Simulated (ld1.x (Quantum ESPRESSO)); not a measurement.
# Building the ultrasoft potential for Fr (LDA (PZ), scalar-relativistic).

ld1.x (Quantum ESPRESSO) 7.5 was run on this input:

```
&input
   title='Fr', zed=87., rel=1, dft='PZ', iswitch=3,
   config='[Rn] 6d0.5 7s0.5 7p0',
   nld=3, rlderiv=5.20, eminld=-2.0, emaxld=5.0, deld=0.02
 /
 &inputp
   pseudotype=3, tm=.true., lloc=-1, rcloc=4.30,
   nlcc=.true., rcore=1.05,
   which_augfun='PSQ', rmatch_augfun=1.75,
   file_pseudopw='Fr.UPF', file_wfcaegen='ae.wfc', file_wfcncgen='nc.wfc', file_beta='beta', file_chi='chi', file_wfcusgen='us.wfc'
 /
6
7S  1  0   0.50   0.00  1.65  2.10  0.0
7S  1  0   0.00   0.95  1.65  2.10  0.0
7P  2  1   0.00   0.00  3.65  4.65  0.0
7P  2  1   0.00   2.10  3.65  4.65  0.0
6D  3  2   0.50   0.00  4.45  4.80  0.0
6D  3  2   0.00   0.40  4.45  4.80  0.0
 &test
   configts(1)='6d0.5 7s0.5 7p0'
 /
```

Command:

```bash
ld1.x < Fr.in > Fr.out
```

The program printed (shortened: banner, matrices, multipoles, cross overlaps and the repeated all-electron block are left out):

```
[... start of the log left out ...]

     --------------------- Generating US pseudopotential ---------------------

      Generating local potential from pseudized AE potential:
      Matching radius rcloc =   4.3000

      Local pseudo, rcloc= 4.302 Estimated cut-off energy=     3.46 Ry

      Computing core charge for nlcc:

       r > 1.06 : true rho core
       r < 1.06 : rho core = a sin(br)/r    a=  29.33  b=   2.34

      Integrated core pseudo-charge :  27.05
      Wfc-us  7S rcutus= 2.084  Estimated cut-off energy=    17.66 Ry
      Wfc-us  7S rcutus= 2.084  Estimated cut-off energy=    20.82 Ry
      Wfc-us  7P rcutus= 4.637  Estimated cut-off energy=     7.76 Ry
      Wfc-us  7P rcutus= 4.637  Estimated cut-off energy=     7.11 Ry
      Wfc-us  6D rcutus= 4.755  Estimated cut-off energy=     4.93 Ry
      Wfc-us  6D rcutus= 4.755  Estimated cut-off energy=     8.03 Ry

     Q pseudized with Bessel functions
     Expected ecutrho=     166.4617 due to l1=  2   l2=  2

       Warning: n=1, l=0 expected 0 nodes, found 1
       Setting wfc to zero for this iteration
       (This warning will only be printed once per wavefunction)

       Zero norm: self consistency problem; state:  2 (l=  0, j=0.0)

 %%%%%%%%%%%%%%%%%%%%%%%%%%%%%%%%%%%%%%%%%%%%%%%%%%%%%%%%%%%%%%%%%%%%%%%%%%%%%%
     Error in routine chargeps (1):
     negative rho
 %%%%%%%%%%%%%%%%%%%%%%%%%%%%%%%%%%%%%%%%%%%%%%%%%%%%%%%%%%%%%%%%%%%%%%%%%%%%%%

     stopping ...
```

The run stopped because the pseudo-density turned negative during the self-consistent test, most likely because a state had been found with a wrong node count and its wave set to zero before.

The run took about 0.15 s on one core of a shared server CPU.
